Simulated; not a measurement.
Start from `BOC(F)Cl` and change one atom or group to get `F[SiH2]C(F)Cl`.

PBE0-D4/def2-TZVP geometries, multiplicity 1. Each molecule was computed in one conformer, which needn't be the lowest.

```tsv
property	`BOC(F)Cl`
HOMO–LUMO gap (PBE/def2-TZVPP) / eV	5.63
size of the dipole moment (PBE/def2-TZVPP) / D	1.52
size of the dipole moment (B3LYP/def2-TZVPP) / D	1.74
LUMO energy (PBE0/def2-TZVPP) / eV	-1.21
HOMO energy (PBE0/def2-TZVPP) / eV	-9.32
zero-point energy (PBE0-D4/def2-TZVP) / kJ/mol	125.0
```

(1) Give the same properties after the change, and the shifts. (An estimate is asked.)

## Answers

(1) The program gave:
| property | `F[SiH2]C(F)Cl` | shift |
| --- | --- | --- |
| HOMO–LUMO gap (PBE/def2-TZVPP) / eV | 5.72 | 0.09 |
| size of the dipole moment (PBE/def2-TZVPP) / D | 1.16 | -0.36 |
| size of the dipole moment (B3LYP/def2-TZVPP) / D | 1.25 | -0.49 |
| LUMO energy (PBE0/def2-TZVPP) / eV | -0.42 | 0.79 |
| HOMO energy (PBE0/def2-TZVPP) / eV | -8.49 | 0.83 |
| zero-point energy (PBE0-D4/def2-TZVP) / kJ/mol | 107.0 | -18.0 |

Dipoles are sizes alone; their direction can turn.

B3LYP here is the variant with VWN-RPA as its local correlation; programs differ in this.

Positive LUMOs are unbound, so they and the gaps depend on the basis.

Wall-clock times of runs on species here (8 atoms): PBE0-D4/def2-TZVPP single point (2 runs), 2.5 to 4 s each; PBE0-D4/def2-TZVP relaxation (2 runs), 24 to 54 s each; PBE0-D4/def2-TZVP vibrational analysis (2 runs), 92 s to 2.7 min each. They ran on 2 to 4 threads of Arm Neoverse V1 (where recorded). Some hosts were shared, so the times are rough. The program was a development build.
